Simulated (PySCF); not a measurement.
Ag(C2H4)Cl: 2 charge schemes on one density

Ag(C2H4)Cl, C₂H₄AgCl (singlet state).
Z-matrix (Å and degrees, PBE0-D3(BJ)/def2-SVP geometry), rows numbered from 1:
```
Ag
C   1  2.2625
C   2  1.3638  1   72.42
H   2  1.0946  1  103.29  3   119.00
H   2  1.0946  1  103.30  3  -119.00
H   3  1.0946  1  103.26  2   119.01
H   3  1.0947  1  103.28  2  -119.01
Cl  1  2.2844  2  162.64  3   179.99
```

Density: PBE0/pcSseg-1 (def2-TZVP on Ag) (PySCF); schemes: Mulliken and ESP-fitted. Isolated species at its PBE0-D3(BJ)/def2-SVP geometry, gas phase. Atoms past krypton carry effective core potentials; spin–orbit coupling is left out.

Tabulate the Mulliken and ESP-fitted charges.

In e:

| atom | environment | Mulliken | ESP-fitted |
| --- | --- | --- | --- |
| Ag1 | silver bonded to 2 C and Cl | +0.117 | +0.246 |
| C2 | carbon bonded to Ag, C and 2 H | -0.220 | -0.249 |
| C3 | carbon bonded to Ag, C and 2 H | -0.220 | -0.250 |
| H4 | hydrogen on C2 | +0.188 | +0.177 |
| H5 | hydrogen on C2 | +0.188 | +0.178 |
| H6 | hydrogen on C3 | +0.188 | +0.177 |
| H7 | hydrogen on C3 | +0.188 | +0.178 |
| Cl8 | chlorine bonded to Ag | -0.429 | -0.457 |

Mean size of the charges over all atoms: ESP-fitted 0.239 e, Mulliken 0.217 e. Each set sums to the total charge, 0, to within 0.001 e. The ESP scheme is a least-squares fit of atom-centred charges to the potential on four shells outside the van der Waals surface, with the total charge fixed. The Mulliken scheme gives each basis function's population to the atom it is centred on and halves the overlap population of two atoms between them.

Lowest charge. All schemes agree: Mulliken Cl8 (-0.429); ESP-fitted Cl8 (-0.457).

Highest charge. The schemes don't all agree: Mulliken H4, H5, H6 and H7 (+0.188); ESP-fitted Ag1 (+0.246).

Sum the charges by element, for elements with more than one atom.

| element | atoms | Mulliken | ESP-fitted |
| --- | --- | --- | --- |
| C | 2 | -0.439 | -0.499 |
| H | 4 | +0.751 | +0.710 |

The run behind these numbers computed NMR shieldings as well. Time: 9.3 s. Hardware: one thread of an x86-64 server, no GPU, shared host.
